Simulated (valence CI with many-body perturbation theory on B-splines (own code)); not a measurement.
Energy levels of Cm⁴⁷⁺

Method: configuration interaction combined with many-body perturbation theory (CI+MBPT): three valence electrons over a frozen Dirac-Fock core [Kr] 4d10, a basis of 7 s, 7 p, 7 d, 7 f, 4 g, 2 h functions for each j, with the one-electron correlation potential Σ1 (screened to all orders), the two-electron term Σ2, the three-electron term Σ3, Breit, model QED; selected single and double excitations, second order for the rest, scaled by the run's own slope (own B-spline code, finite nucleus).

No measured spectrum was set against this ion. As an estimate, large intervals hold to a few tenths of a per cent, small ones and those within an open d or f shell to about a per cent. The list stops below the first excitations out of the core.

Levels 1 to 41 of 41, with energies above the lowest level, (4f5/2^3) J=9/2. "Leading %" is the weight of the configuration and term that name the level; weights of strongly mixed levels are sums over their largest components and can fall short. In the jj column 3d3/2^4 stands for four electrons in 3d with j = 3/2. Lifetimes count E1, E2, E3, M1 and M2 decay at the calculated energies, and are blank where another channel may lead or the interval is too uncertain; long ones can be off by a factor of two.

| No. | Configuration | Term | J | E (cm⁻¹) | Leading % | Leading jj | Second component | Lifetime |
| --- | --- | --- | --- | --- | --- | --- | --- | --- |
| 1 | 4f3 | 4I° | 9/2 | 0 | 61 | 4f5/2^3 (97 %) | 32 % 4f3 2H° |  |
| 2 | 4f3 | 2D° | 3/2 | 62212 | 42 | 4f5/2^3 (97 %) | 35 % 4f3 4F° |  |
| 3 | 4f3 | 4G° | 5/2 | 101660 | 44 | 4f5/2^3 (95 %) | 34 % 4f3 2F° | 17.3 ms |
| 4 | 4f3 | 4I° | 11/2 | 135240 | 87 | 4f5/2^2 4f7/2 (99 %) | 12 % 4f3 2H° | 13.4 μs |
| 5 | 4f3 | 2G° | 9/2 | 168600 | 35 | 4f5/2^2 4f7/2 (97 %) | 29 % 4f3 4I° | 20.8 μs |
| 6 | 4f3 | 2K° | 13/2 | 188630 | 51 | 4f5/2^2 4f7/2 (92 %) | 39 % 4f3 4I° | 383 μs |
| 7 | 4f3 | 4F° | 5/2 | 191490 | 65 | 4f5/2^2 4f7/2 (98 %) | 19 % 4f3 2D° | 25.4 μs |
| 8 | 4f3 | 4S° | 3/2 | 193740 | 38 | 4f5/2^2 4f7/2 (98 %) | 31 % 4f3 4F° | 27.4 μs |
| 9 | 4f3 | 2G° | 7/2 | 194890 | 54 | 4f5/2^2 4f7/2 (99 %) | 25 % 4f3 4F° | 83.7 μs |
| 10 | 4f3 | 2K° | 15/2 | 218610 | 43 | 4f5/2^2 4f7/2 (93 %) | 42 % 4f3 2L° | 3.96 ms |
| 11 | 4f3 | 4G° | 7/2 | 222060 | 61 | 4f5/2^2 4f7/2 (96 %) | 21 % 4f3 4F° | 21.1 μs |
| 12 | 4f3 | 4D° | 1/2 | 241880 | 62 | 4f5/2^2 4f7/2 (99 %) | 38 % 4f3 2P° | 26.9 μs |
| 13 | 4f3 | 4D° | 5/2 | 242660 | 39 | 4f5/2^2 4f7/2 (97 %) | 32 % 4f3 2D° | 20.7 μs |
| 14 | 4f3 | 4D° | 3/2 | 243060 | 43 | 4f5/2^2 4f7/2 (95 %) | 35 % 4f3 2D° | 56.3 μs |
| 15 | 4f3 | 2I° | 11/2 | 244460 | 42 | 4f5/2^2 4f7/2 (96 %) | 42 % 4f3 2H° | 238 μs |
| 16 | 4f3 | 2H° | 9/2 | 263500 | 34 | 4f5/2^2 4f7/2 (84 %) | 25 % 4f3 4G° | 244 μs |
| 17 | 4f3 | 4I° | 13/2 | 298640 | 61 | 4f5/2 4f7/2^2 (93 %) | 36 % 4f3 2K° | 8.21 μs |
| 18 | 4f3 | 2H° | 9/2 | 329590 | 41 | 4f5/2 4f7/2^2 (97 %) | 31 % 4f3 4F° | 9.55 μs |
| 19 | 4f3 | 4F° | 7/2 | 336500 | 48 | 4f5/2 4f7/2^2 (89 %) | 36 % 4f3 2G° | 12.0 μs |
| 20 | 4f3 | 4I° | 15/2 | 336700 | 51 | 4f5/2 4f7/2^2 (84 %) | 44 % 4f3 2L° | 18.1 μs |
| 21 | 4f3 | 2H° | 11/2 | 339770 | 69 | 4f5/2 4f7/2^2 (94 %) | 14 % 4f3 4G° | 16.8 μs |
| 22 | 4f3 | 4S° | 3/2 | 349430 | 38 | 4f5/2 4f7/2^2 (97 %) | 31 % 4f3 2D° | 10.5 μs |
| 23 | 4f3 | 4D° | 7/2 | 354600 | 54 | 4f5/2^2 4f7/2 (60 %) | 21 % 4f3 2F° | 34.9 μs |
| 24 | 4f3 | 2D° | 5/2 | 367810 | 69 | 4f5/2 4f7/2^2 (98 %) | 20 % 4f3 4F° | 16.1 μs |
| 25 | 4f3 | 4G° | 9/2 | 371750 | 40 | 4f5/2 4f7/2^2 (92 %) | 40 % 4f3 2H° | 11.9 μs |
| 26 | 4f3 | 4G° | 11/2 | 383910 | 38 | 4f5/2 4f7/2^2 (96 %) | 36 % 4f3 2I° | 19.9 μs |
| 27 | 4f3 | 2P° | 1/2 | 384150 | 62 | 4f5/2 4f7/2^2 (99 %) | 38 % 4f3 4D° | 17.3 μs |
| 28 | 4f3 | 2I° | 13/2 | 391070 | 87 | 4f5/2 4f7/2^2 (99 %) | 13 % 4f3 2K° | 28.5 μs |
| 29 | 4f3 | 2L° | 17/2 | 398590 | 100 | 4f5/2 4f7/2^2 (100 %) |  | 31.2 μs |
| 30 | 4f3 | 2D° | 3/2 | 401910 | 46 | 4f5/2 4f7/2^2 (97 %) | 39 % 4f3 4D° |  |
| 31 | 4f3 | 2F° | 5/2 | 414240 | 49 | 4f5/2 4f7/2^2 (98 %) | 31 % 4f3 4D° | 6.95 μs |
| 32 | 4f3 | 2F° | 7/2 | 441300 | 40 | 4f5/2 4f7/2^2 (70 %) | 33 % 4f3 2G° | 16.5 μs |
| 33 | 4f3 | 2G° | 9/2 | 450920 | 77 | 4f5/2 4f7/2^2 (81 %) | 13 % 4f3 2H° |  |
| 34 | 4f3 | 2F° | 7/2 | 470990 | 53 | 4f5/2 4f7/2^2 (89 %) | 35 % 4f3 2G° | 19.6 μs |
| 35 | 4f3 | 2K° | 15/2 | 474650 | 52 | 4f7/2^3 (91 %) | 33 % 4f3 4I° |  |
| 36 | 4f3 | 2G° | 9/2 | 503270 | 52 | 4f7/2^3 (86 %) | 25 % 4f3 2H° |  |
| 37 | 4f3 | 2H° | 11/2 | 523470 | 52 | 4f7/2^3 (95 %) | 31 % 4f3 4G° |  |
| 38 | 4f3 | 2D° | 3/2 | 525060 | 45 | 4f7/2^3 (98 %) | 38 % 4f3 2P° |  |
| 39 | 4f3 | 2D° | 5/2 | 527360 | 48 | 4f5/2 4f7/2^2 (57 %) | 36 % 4f3 2F° |  |
| 40 | 4f3 | 2F° | 5/2 | 617830 | 78 | 4f7/2^3 (56 %) | 16 % 4f3 2D° |  |
| 41 | 4f3 | 2F° | 7/2 | 637180 | 66 | 4f7/2^3 (87 %) | 21 % 4f3 2G° | 4.91 μs |

The ionisation energy to 4f2 3H_4 of the next ion comes out as 2430.1 eV (NIST: 2410 ± 120 eV (theoretical)). All 41 levels together are meant to be complete up to 2100900 cm⁻¹.

The calculation behind this took 44 s on one thread of Intel Xeon at 2.3 GHz. The host was shared, so the time is rough.
